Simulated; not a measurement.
Species: the niobium ion Nb4+. Configuration: [Kr] 4d0.5 4f0.5 (fractional occupations, a model configuration). All-electron calculation, scalar-relativistic Kohn-Sham, revPBE, spin-polarised, spherical densities, finite nucleus; open shells are filled with parallel spins first (spin-orbit coupling, left out, can overturn this in heavy ions); Fermi nuclear charge, rms radius 4.324 fm. Program: a radial shooting solver on a logarithmic mesh with Libxc functionals.

Local quantities along the radius. ELF = 1/(1 + alpha^2) is the electron localisation function; alpha = (tau - tau_W)/tau_unif compares the Pauli kinetic energy density with that of the uniform gas (summed over spins). tau is taken from the large components.

```
   r/bohr * ELF (the largest magnitude, 0.999, reaches the edge; | marks zero)
 0.002888 |                                                      *
 0.003852 |                                                      *
 0.005138 |                                                      *
 0.006853 |                                                      *
  0.00914 |                                                      *
  0.01209 |                                                      *
  0.01613 |                                                     *
  0.02151 |                                                    *
  0.02869 |                                               *
  0.03827 |                              *
  0.05104 |                 *
  0.06753 |                    *
  0.09007 |                                    *
   0.1201 |                                          *
   0.1602 |                               *
   0.2137 |              *
   0.2828 |                          *
   0.3771 |                                         *
    0.503 |                                      *
   0.6709 |              *
   0.8948 |                  *
    1.184 |                                           *
    1.579 |                                      *
    2.106 |       *
    2.809 |*
    3.747 *
    4.957 *
    6.612 *
    8.819 *
```

On this mesh the ELF has minima near r = 0.058, 0.21, 0.77 bohr, which separate the shells, and maxima near 0.12 (0.77), 0.44 (0.78), 1.4 (0.82).

Timing: the run behind this took 0.24 s on one thread (processor not recorded).
